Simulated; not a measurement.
The numbers below are computed, except where a source is named.
Og39+, 79 electrons, occupied as [Xe] 4f14 5d(3/2: 3, 5/2: 6) 5f(5/2: 2, 7/2: 0) (not the ground configuration).

Code: a radial shooting solver on a logarithmic mesh with Libxc functionals. Model: Dirac Kohn-Sham, PBE, spin-unpolarised, spherical densities, finite nucleus; Fermi nuclear charge, rms radius 6.14 fm (estimated from 0.836 A^(1/3) + 0.57 fm).

Energy parts (eV):
part                       energy
total                 -1472437.51
kinetic                2259710.34
electron-nucleus      -4119340.49
Hartree                 407060.29
exchange-correlation    -19867.64

Orbitals (lengths in bohr, moments of r in powers of bohr):
orbital	occ.	eigenvalue (eV)	<r>
1s1/2	2	-222835.0	0.008827
2s1/2	2	-47549.02	0.03612
2p1/2	2	-46667.34	0.02737
2p3/2	4	-31890.93	0.04195
3s1/2	2	-13833.29	0.09671
3p1/2	2	-13342.03	0.08861
3p3/2	4	-9728.948	0.1145
3d3/2	4	-8901.005	0.09727
3d5/2	6	-8329.727	0.1040
4s1/2	2	-4929.414	0.2070
4p1/2	2	-4675.336	0.2015
4p3/2	4	-3614.201	0.2472
4d3/2	4	-3206.953	0.2376
4d5/2	6	-3045.342	0.2490
4f5/2	6	-2517.661	0.2269
4f7/2	8	-2468.596	0.2322
5s1/2	2	-2184.675	0.3962
5p1/2	2	-2063.508	0.3978
5p3/2	4	-1716.413	0.4707
5d3/2	3	-1530.944	0.4799
5d5/2	6	-1478.711	0.4973
5f5/2	2	-1250.367	0.5094
5f7/2	0	-1235.641	0.5168

The highest occupied level is 5f5/2 at -1250.4 eV. The density falls to 0.001 e/bohr^3 at r = 1.25 bohr. Summed over all electrons, <r^2> = 6.979 bohr^2, which gives a Langevin (diamagnetic) susceptibility term of -5.53 x 10^-6 cm^3/mol.

Timing: the run behind this took 0.19 s (wall time) on one thread (processor not recorded).
